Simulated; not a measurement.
Ra V, 84 electrons, occupied as [Hg] 6p4.

Method: Dirac Kohn-Sham, BP86, spin-unpolarised, spherical densities, point nucleus; open shells fill j = l - 1/2 first; computed with a radial shooting solver on a logarithmic mesh with Libxc functionals.

Energy parts (Ry):
| part | energy |
|---|---|
| total | -50099.1554 |
| kinetic | 60102.6705 |
| electron-nucleus | -127986.9853 |
| Hartree | 18671.5849 |
| exchange-correlation | -886.4255 |

Orbitals (lengths in bohr, moments of r in powers of bohr; r(max) is where P^2 peaks; r(90%) holds 90 % of the orbital's charge):
\begin{tabular}{lrrrrrr}
orbital & occ. & eigenvalue (Ry) & r(90%) & <1/r> & r(max) & <r^2> \\ \hline
1s1/2 & 2 & -7649.149 & 0.0268 & 113.8 & 0.008768 & 0.0002958 \\
2s1/2 & 2 & -1406.438 & 0.0953 & 28.50 & 0.05185 & 0.004392 \\
2p1/2 & 2 & -1354.047 & 0.0829 & 28.40 & 0.03742 & 0.003055 \\
2p3/2 & 4 & -1127.837 & 0.0957 & 21.65 & 0.04585 & 0.004226 \\
3s1/2 & 2 & -350.8515 & 0.232 & 10.40 & 0.1461 & 0.02840 \\
3p1/2 & 2 & -327.1276 & 0.224 & 10.30 & 0.1356 & 0.02564 \\
3p3/2 & 4 & -275.6351 & 0.248 & 8.524 & 0.1525 & 0.03184 \\
3d3/2 & 4 & -237.5571 & 0.223 & 8.426 & 0.1177 & 0.02404 \\
3d5/2 & 6 & -226.8868 & 0.229 & 8.052 & 0.1222 & 0.02571 \\
4s1/2 & 2 & -88.11787 & 0.492 & 4.445 & 0.3263 & 0.1334 \\
4p1/2 & 2 & -77.59179 & 0.497 & 4.332 & 0.3229 & 0.1339 \\
4p3/2 & 4 & -64.48275 & 0.547 & 3.719 & 0.3561 & 0.1628 \\
4d3/2 & 4 & -47.57160 & 0.561 & 3.533 & 0.3450 & 0.1647 \\
4d5/2 & 6 & -45.13813 & 0.576 & 3.402 & 0.3547 & 0.1741 \\
4f5/2 & 6 & -23.00919 & 0.602 & 3.112 & 0.3059 & 0.1748 \\
4f7/2 & 8 & -22.40403 & 0.610 & 3.063 & 0.3102 & 0.1798 \\
5s1/2 & 2 & -20.45597 & 1.04 & 1.930 & 0.6893 & 0.5988 \\
5p1/2 & 2 & -16.54403 & 1.10 & 1.815 & 0.7138 & 0.6618 \\
5p3/2 & 4 & -13.66203 & 1.21 & 1.591 & 0.7864 & 0.8083 \\
5d3/2 & 4 & -7.99196 & 1.43 & 1.357 & 0.8669 & 1.082 \\
5d5/2 & 6 & -7.58063 & 1.47 & 1.309 & 0.8920 & 1.149 \\
5f5/2 & 0 & -2.17919 & 2.71 & 0.7612 & 1.307 & 3.485 \\
5f7/2 & 0 & -2.14576 & 2.75 & 0.7467 & 1.333 & 3.604 \\
6s1/2 & 2 & -5.11563 & 2.30 & 0.8106 & 1.501 & 2.944 \\
6p1/2 & 2 & -4.01586 & 2.57 & 0.7216 & 1.648 & 3.642 \\
6p3/2 & 2 & -3.52316 & 2.83 & 0.6437 & 1.826 & 4.425 \\
7s1/2 & 0 & -1.98697 & 4.66 & 0.3908 & 3.175 & 12.30 \\
\end{tabular}

The highest occupied level is 6p3/2 at -47.935 eV. For comparison, the ionisation energy in NIST's Atomic Spectra Database is 53 eV (theoretical). In exact Kohn-Sham theory the highest level is minus the ionisation energy, but local and semilocal functionals leave it too shallow, through self-interaction and a potential that decays too fast; potentials with the right tail come closer. Summed over all electrons, <r^2> = 44.89 bohr^2, which gives a Langevin (diamagnetic) susceptibility term of -35.6 x 10^-6 cm^3/mol. The density falls to 0.001 e/bohr^3 at r = 3.52 bohr.

Beside tabulated values, note that spin-unpolarised runs miss the spin-polarisation part of the exchange energy of open shells.

Timing: the run behind this needed 0.17 s on one thread (processor not recorded).
